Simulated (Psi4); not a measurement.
As2, triplet, geometry from GFN2-xTB (a higher spin typed on purpose: for a closed-shell molecule this is an excited state).

Psi4 was given this input:
```
memory 2 GB

molecule mol {
0 3
As   -0.000000   -0.000000   -1.127166
As    0.000000    0.000000    1.127166
}

set {
  basis sto-3g
  reference uks
}

energy('tpss')
print_variables()
```

Question: What does this run give for the <S^2>, total energy?

Answer: 
The <S^2> is 2.001. The total energy is -4420.9880 Eh.

These values belong to the state on which the SCF converged, which isn't shown to be the lowest.
